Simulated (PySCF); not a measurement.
**Ce(OCH3)3 relaxed at several levels**

Computed with PySCF 2.14.0, def2-SVP on the ligands, density fitting, scalar-relativistic core potentials, no spin-orbit coupling, vacuum. Each row is relaxed at its own level from the same template. Distances are means of the shortest metal–ligand contacts, charges and spins Mulliken's; removal energies are rigid, with the ligand's formal charge and no counterpoise, so too large; for an anion taken off a cation in vacuum most of it is the attraction of opposite charges, and multiply charged cations can part far more cheaply with an electron moved from ligand to metal. lcecp potentials hold a fixed number of 4f electrons in the core, out of states, spins and gaps.

```json
{"level": "PBE0", "basis on the metal": "lcecp-1-SVP with ECP47", "point group": "C1", "M–OCH3 (Å)": "2.164", "charge on M (e)": "1.33", "dipole (D)": "0.01", "removal of one OCH3 (eV)": "9.44", "unstable modes (below −25 cm⁻¹)": "not given"}
```

Q: What does the calculation give for PBE, lcecp-1-SVP with ECP47?

A: point group: C3, M–OCH3 (Å): 2.161, charge on M (e): 1.07, dipole (D): 2.69, removal of one OCH3 (eV): 9.33, unstable modes (below −25 cm⁻¹): not given.
```xyz
16

Ce    0.0000    0.0000    1.1655
O     2.0670    0.0185    0.5340
C     3.3043    0.0059   -0.1018
H     3.3652    0.7614   -0.9226
H     4.1372    0.2375    0.6069
H     3.5371   -0.9882   -0.5568
O    -1.0495    1.7808    0.5340
C    -1.6573    2.8587   -0.1018
H    -2.3420    2.5337   -0.9226
H    -2.2743    3.4642    0.6069
H    -0.9127    3.5573   -0.5568
O    -1.0175   -1.7993    0.5340
C    -1.6470   -2.8646   -0.1018
H    -1.0232   -3.2950   -0.9226
H    -1.8629   -3.7017    0.6069
H    -2.6243   -2.5691   -0.5568
```

Moved off a saddle point of the template and relaxed again: PBE, PBE0. One start shape was tried for each, so a minimum needn't be the lowest isomer.

Cost: 6 timed runs behind this (inputs of 16 atoms) needed 3.4 s to 4.3 min of wall time each (median 50 s), on 4 threads of AMD EPYC 7R43 (Zen 3) or Intel Xeon Platinum 8375C (Ice Lake). The hosts were shared with other jobs.
